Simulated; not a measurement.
A set of 12 reactions (group exchange), with CCSD(T)/CBS values in kJ/mol:

```
                                                                      reaction     ΔE
                               `BNC(O)F` + `C=C(C)CC` → `BC(=C)CC` + `CNC(O)F`  163.1
                `[Cl][GeH]([Cl])[SeH]` + `CBC` → `CBC[SeH]` + `[Cl][GeH2][Cl]`   82.4
              `CC[CH](O)[AlH2]` + `BC1(C)CC1` → `B[C]1([AlH2])CC1` + `CCC(C)O`  -46.6
                             `CC(C)CC(C)C` + `CC=O` → `CC(=O)C(C)C` + `CC(C)C`  -25.7
   `[SiH3]/C=C\CCl` + `C1[SiH2]N[SiH2]1` → `[SiH3]C1[SiH2]N[SiH2]1` + `C=CCCl`  -24.9
                                `B[SiH](O)OC` + `C=O` → `B[SiH](O)C=O` + CH₃OH  116.7
                                    `N[BH][SbH2]` + `CBr` → `NBCBr` + `[SbH3]`   -6.5
              `C1[CH2][GaH][SiH2]1` + `NCF` → `[NH2][Ga]1[CH2]C[SiH2]1` + `CF`  -84.4
                        `N[SiH]([SiH3])CCl` + `BC` → `BCCCl` + `N[SiH2][SiH3]`   37.2
`[CH3][In]([F])[O][SiH3]` + `CNC(C)O` → `C[NH][In]([CH3])[F]` + `CC(O)O[SiH3]`   53.1
            `O=CB[SiH2]F` + `F[SiH2][SiH3]` → `O=C[SiH](F)[SiH3]` + `B[SiH2]F`   21.1
       `NC[SiH2]N` + `[CH3][Ga]([F])[SiH3]` → `N[SiH2][Ga]([F])[SiH3]` + `CCN`   20.1
```

Isolated molecules relaxed with PBE0-D4/def2-TZVP; ΔE leaves out vibrations. CCSD(T)/CBS adds triple-zeta CCSD(T) − MP2 to the extrapolated MP2 energy (def2 sets, frozen cores). This one scheme is used for every species. DFT in def2-TZVPP. B3LYP here is the variant with VWN-RPA as its local correlation; programs differ in this. Elements past krypton have def2 core potentials. For Br, Ga, Ge, In, Sb, Se outer-core shells are correlated without core-valence functions, which leaves a few kJ/mol of doubt a bond. Scalar relativity is left out up to krypton. Each species was taken in one conformer, which may not be the lowest. Close contacts that the SMILES don't draw, and that count in the energies: Se···B 2.35 Å in `CBC[SeH]`; B···O 1.95 Å in `O=CB[SiH2]F`.

**Question.** Give the mean, mean absolute and largest difference (level minus CCSD(T)/CBS, kJ/mol) for: B3LYP-D4, ωB97X-V, ωB97M-V, PBE, r2SCAN, B3LYP, HF/def2-TZVPP, MP2/def2-TZVPP, SCS-MP2/def2-TZVPP, CCSD(T)/def2-TZVPP, SCS-MP2/def2-QZVPP, HF/CBS(def2), MP2/CBS(def2), CCSD/CBS(def2). (Estimate.)

**Answer.** The program gave:
| level | mean | mean absolute | largest |
| --- | --- | --- | --- |
| B3LYP-D4 | 0.4 | 4.7 | 10.3 |
| ωB97X-V | 0.5 | 3.5 | 13.3 |
| ωB97M-V | 1.2 | 3.3 | 12.9 |
| PBE | -0.7 | 8.9 | -23.0 |
| r2SCAN | 0.3 | 5.5 | 11.8 |
| B3LYP | 0.3 | 6.0 | 12.0 |
| HF/def2-TZVPP | -0.1 | 9.9 | -26.4 |
| MP2/def2-TZVPP | 1.4 | 3.1 | 8.1 |
| SCS-MP2/def2-TZVPP | 0.6 | 2.1 | 9.9 |
| CCSD(T)/def2-TZVPP | -0.2 | 1.8 | -4.7 |
| SCS-MP2/def2-QZVPP | 0.7 | 2.0 | 8.7 |
| HF/CBS(def2) | -0.1 | 9.9 | -26.6 |
| MP2/CBS(def2) | 1.5 | 3.3 | 8.3 |
| CCSD/CBS(def2) | 0.0 | 1.5 | -6.3 |

The largest T1 diagnostic in the set is 0.019, for `O=CB[SiH2]F` (customary mark 0.02).

CCSD(T)/CBS is a level of theory with its own doubt, and the functionals carry their triple-zeta basis error, so these figures describe this set and don't rank the functionals.

Wall times of runs on species here (4 to 23 atoms): PBE0-D4/def2-TZVPP single point (48 runs), 0.35 to 9.5 s each on 2 to 4 threads, plus one NVIDIA H100 GPU for 4 of the runs; wB97X-V/def2-TZVPP single point (48 runs), 0.95 to 20 s each on 2 to 4 threads, plus one NVIDIA H100 GPU for 4 of the runs; wB97M-V/def2-TZVPP single point (48 runs), 1.2 to 29 s each on 2 to 4 threads, plus one NVIDIA H100 GPU for 4 of the runs; CCSD(T)/def2-QZVPP single point (6 runs), 6.5 to 87 s each on 2 threads, plus one NVIDIA H100 GPU for 2 of the runs; PBE0-D4/def2-TZVP relaxation (48 runs), 1.9 s to 1.8 min each on 2 to 4 threads, plus one NVIDIA H100 GPU for 6 of the runs; PBE0-D4/def2-TZVP vibrational analysis (28 runs), 3.5 s to 3.6 min each on 2 to 4 threads, plus one NVIDIA H100 GPU for 2 of the runs. They ran on various AMD EPYC, Arm Neoverse and Intel Xeon processors (where recorded). Some hosts and some GPUs were shared, and the program was a development build.
